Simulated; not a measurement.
Results of a calculation; reference values are marked as such.
Fr, configuration [Rn] 7s1.

Level of theory: Dirac Kohn-Sham, B86b exchange with PBE correlation, spin-unpolarised, spherical densities, point nucleus (a radial shooting solver on a logarithmic mesh with Libxc functionals).

Energy parts (eV):
total: -662062.61
kinetic: 790035.07
electron-nucleus: -1691209.98
Hartree: 250939.00
exchange-correlation: -11826.70

Orbitals (lengths in bohr, moments of r in powers of bohr; r(max) is where P^2 peaks):
orbital,occ.,eigenvalue (eV),r(max),small-component weight
1s1/2,2,-101219.1,0.008939,1.12e-01
2s1/2,2,-18497.11,0.05273,2.61e-02
2p1/2,2,-17798.63,0.03815,2.62e-02
2p3/2,4,-14887.95,0.04646,2.26e-02
3s1/2,2,-4561.597,0.1485,8.88e-03
3p1/2,2,-4245.715,0.1380,8.83e-03
3p3/2,4,-3585.213,0.1546,7.78e-03
3d3/2,4,-3076.660,0.1195,7.67e-03
3d5/2,6,-2939.107,0.1239,7.40e-03
4s1/2,2,-1103.399,0.3320,3.14e-03
4p1/2,2,-963.8006,0.3287,3.04e-03
4p3/2,4,-796.7353,0.3617,2.64e-03
4d3/2,4,-572.0227,0.3509,2.43e-03
4d5/2,6,-540.9574,0.3606,2.33e-03
4f5/2,6,-247.2568,0.3122,1.98e-03
4f7/2,8,-239.6389,0.3166,1.94e-03
5s1/2,2,-220.7686,0.7049,9.32e-04
5p1/2,2,-169.5989,0.7314,8.42e-04
5p3/2,4,-133.8354,0.8045,7.10e-04
5d3/2,4,-60.2128,0.8934,5.23e-04
5d5/2,6,-55.2523,0.9193,4.94e-04
6s1/2,2,-28.2621,1.582,1.92e-04
6p1/2,2,-15.5599,1.779,1.40e-04
6p3/2,4,-11.0132,2.008,1.06e-04
7s1/2,1,-2.1873,4.604,1.76e-05

The highest occupied level is 7s1/2 at -2.187 eV. The density falls to 0.001 e/bohr^3 at r = 4.91 bohr. Summed over all electrons, <r^2> = 100.8 bohr^2, which gives a Langevin (diamagnetic) susceptibility term of -79.8 x 10^-6 cm^3/mol.

Timing: the calculation behind this needed 0.19 s on one thread (processor not recorded).
